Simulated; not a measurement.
Consider the redistribution: `C[SiH](N)O` + `C[O][W]([OH])([OH])([OH])=[S]` → `CO[SiH](C)N` + `[OH][W]([OH])([OH])([OH])=[S]`.

Computed with an electronic-structure code on PBE0-D4/def2-TZVP structures; ΔE is electronic, products minus reactants. CCSD(T)/CBS is the MP2 limit (def2-TZVPP, def2-QZVPP) plus CCSD(T) − MP2 in def2-TZVPP, frozen cores. Functionals use def2-TZVPP. Elements past krypton have def2 core potentials. For W outer-core shells are correlated without core-valence functions, which leaves a few kJ/mol of doubt a bond. Each species was taken in one conformer, which may not be the lowest.

(1) Is it downhill or uphill in electronic energy at CCSD(T)/CBS, and by how much? (Best estimate.)

(2) What do these levels give: PBE-D4, SCS-MP2/def2-TZVPP, CCSD(T)/def2-TZVPP, MP2/def2-QZVPP, MP2/CBS(def2), CCSD/CBS(def2)? (Best estimate.)

Largest T1 diagnostic among the species: 0.022, so the coupled-cluster value is less sure than usual.

## Answers

(1) The program gave: Uphill: ΔE = +0.24 eV.

(2) Computed: PBE-D4 0.23, SCS-MP2/def2-TZVPP 0.26, CCSD(T)/def2-TZVPP 0.25, MP2/def2-QZVPP 0.27, MP2/CBS(def2) 0.26, CCSD/CBS(def2) 0.21 eV.

In def2-TZVPP, CCSD(T) changes the Hartree–Fock value by +0.07 eV (the triples alone add +0.02 eV) and MP2 changes it by +0.10 eV.

Wall-clock times of runs on species here: PBE0-D4/def2-TZVP vibrational analysis (3 runs), 58 s to 2.5 min each. They ran on 2 to 3 threads of AMD EPYC 7R13 (where recorded), plus one NVIDIA H100 GPU for 2 of the runs. Some shared hosts and GPUs; development build.
